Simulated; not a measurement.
Values are calculated unless marked as measured or tabulated.
Species: the neptunium ion Np37+. Configuration: [Kr] 4d10 4f10.

Code: a radial shooting solver on a logarithmic mesh with Libxc functionals. Model: Dirac Kohn-Sham, PBE, spin-unpolarised, spherical densities, finite nucleus; open shells fill j = l - 1/2 first; Fermi nuclear charge, rms radius 5.7436 fm.

Energy parts (hartree):
part                       energy
total                 -28129.1033
kinetic                34731.5319
electron-nucleus      -70023.7574
Hartree                 7598.5937
exchange-correlation    -435.4715

Orbitals (lengths in bohr, moments of r in powers of bohr; r(max) is where P^2 peaks; r(90%) holds 90 % of the orbital's charge):
orbital  occ.  eigenvalue (hartree)  <1/r>    r(max)      <r^2>  r(90%)
1s1/2       2             -4412.480  124.8  0.007972  0.0002542  0.0249
2s1/2       2             -866.8172  31.66   0.04777   0.003734  0.0880
2p1/2       2             -838.8664  31.65   0.03396   0.002563  0.0761
2p3/2       4             -690.3230  23.08   0.04302   0.003725  0.0899
3s1/2       2             -254.7977  11.54    0.1347    0.02404   0.213
3p1/2       2             -241.9321  11.46    0.1245    0.02154   0.205
3p3/2       4             -207.4023  9.195    0.1424    0.02755   0.230
3d3/2       4             -186.8675  9.094    0.1094    0.02061   0.206
3d5/2       6             -179.8827  8.642    0.1141    0.02220   0.213
4s1/2       2             -97.89550  5.080    0.2963     0.1066   0.439
4p1/2       2             -92.03028  4.984    0.2916     0.1053   0.439
4p3/2       4             -82.36068  4.217    0.3242     0.1287   0.484
4d3/2       4             -72.99542  4.065    0.3099     0.1242   0.484
4d5/2       6             -71.14731  3.911    0.3189     0.1310   0.496
4f5/2       6             -59.08686  3.698    0.2652     0.1145   0.478
4f7/2       4             -58.56334  3.641    0.2689     0.1173   0.484

The highest occupied level is 4f7/2 at -1593.6 eV. For comparison, the ionisation energy in NIST's Atomic Spectra Database is 1590 eV (theoretical). In exact Kohn-Sham theory the highest level is minus the ionisation energy; the functional's error, spin-orbit coupling or QED terms that a run lacks, the filling of open shells and the uncertainty of a tabulated value can all part the two. Summed over all electrons, <r^2> = 3.823 bohr^2, which gives a Langevin (diamagnetic) susceptibility term of -3.03 x 10^-6 cm^3/mol.

Beside tabulated values, note that spin-unpolarised runs miss the spin-polarisation part of the exchange energy of open shells.

Time and hardware: the run behind this took 0.12 s (wall time) on one thread (processor not recorded).
